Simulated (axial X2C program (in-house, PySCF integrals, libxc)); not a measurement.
## Spin–orbit effects down a group: molecules with H, CCSD

Calculated with an in-house relativistic program for diatomic molecules, spin-free (one-electron X2C) or two-component (2c: spin–orbit coupling with atomic mean-field Coulomb and Gaunt terms, which also bring small scalar terms), in Dyall basis sets with cores contracted in-house; open shells are unrestricted.

Basis sets: Cs dyall-cv3z, Fr dyall-cv3z, H dyall-v3z, K dyall-cv3z, Li dyall-cv3z, Rb dyall-cv3z. Frozen shells (counts by l): LiH Li 1s, H none, 2 electrons correlated; KH K 2s1p, H none, 10 electrons correlated; RbH Rb 3s2p1d, H none, 10 electrons correlated; CsH Cs 4s3p2d, H none, 10 electrons correlated; FrH Fr 5s4p3d1f, H none, 10 electrons correlated. Coupled cluster in natural virtuals with an MP2 remainder. Where the outer core of a metal is frozen, bonds come out longer and ionisation energies lower. Frozen cores can differ along the series, which adds to the trend.

```
molecule  spin-free state  Re (Å)  ωe (cm⁻¹)  De (eV)  2c state  Re 2c (Å)  ωe 2c (cm⁻¹)  De 2c (eV)
     LiH   M_S = 0, Λ = 0   1.606     1396.0     2.47     Ω = 0      1.606        1396.0        2.47
      KH   M_S = 0, Λ = 0   2.249      992.0     1.78     Ω = 0      2.249         992.1        1.78
     RbH   M_S = 0, Λ = 0   2.377      938.6     1.71     Ω = 0      2.377         938.8        1.71
     CsH   M_S = 0, Λ = 0   2.513      884.5     1.77     Ω = 0      2.512         885.3        1.77
     FrH   M_S = 0, Λ = 0   2.558      885.3     1.63     Ω = 0      2.547         892.3        1.65
```

Task: Work out the shifts from the spin-free to the two-component result.

Result: 

```tsv
molecule	2c state	ΔRe (Å)	Δωe (cm⁻¹)	ΔDe (eV)
LiH	Ω = 0	0.000	0.0	0.00
KH	Ω = 0	0.000	0.1	0.00
RbH	Ω = 0	0.000	0.2	0.00
CsH	Ω = 0	-0.001	0.8	0.00
FrH	Ω = 0	-0.011	7.0	0.02
```

Shifts of one unit in the last digit are rounding.

Each entry is the lowest single determinant of a limited PBE0 search at one distance. De goes to single-determinant-based atoms at the same level (for ions the charge split of lowest energy) and is withheld (n/a) where an atom does not fit its ground term or J level. Main or longest-lived isotopes.

Run times: 10 timed runs behind this (inputs of 2 atoms) took 0.44 to 22 s of wall time each (median 17 s), on 1 to 2 threads of Arm Neoverse V1 (where recorded). Some hosts were shared with other jobs, which can slow a run.
